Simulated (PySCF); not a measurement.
C$_{2}$H$_{6}$AlCl, singlet, geometry from GFN2-xTB (such geometries of metal compounds can be far from the true shape).

Input for PySCF:
```python
from pyscf import gto, scf, dft

mol = gto.M(
    atom='''
Al    0.19336810   -0.22362314    0.20469739
C     2.04881583   -0.63261564   -0.39867224
H     2.55571720   -1.37044326    0.22610362
H     2.67493413    0.26590339   -0.40733043
H     2.05971573   -1.01409035   -1.42528396
C    -0.68671713   -0.95115699    1.83877495
H    -1.53792036   -1.59181966    1.58505454
H    -1.09258753   -0.14857686    2.46389001
H    -0.01687042   -1.54313835    2.46532995
Cl   -0.90172744    1.04775891   -0.95349682
''',
    basis='sto-3g',
    verbose=4,
)

mf = dft.RKS(mol)
mf.xc = 'r2scan'
mf.kernel()
```

Q: What does this run give for the HOMO energy, Mulliken (on the basis functions themselves) charges in atom order, dipole moment?

A: 
```json
{
  "HOMO energy": "-4.63 eV",
  "Mulliken (on the basis functions themselves) charges in atom order": "Al1 0.98, C2 -0.45, H3 0.06, H4 0.06, H5 0.06, C6 -0.45, H7 0.06, H8 0.06, H9 0.06, Cl10 -0.45",
  "dipole_moment": "2.46 D"
}
```
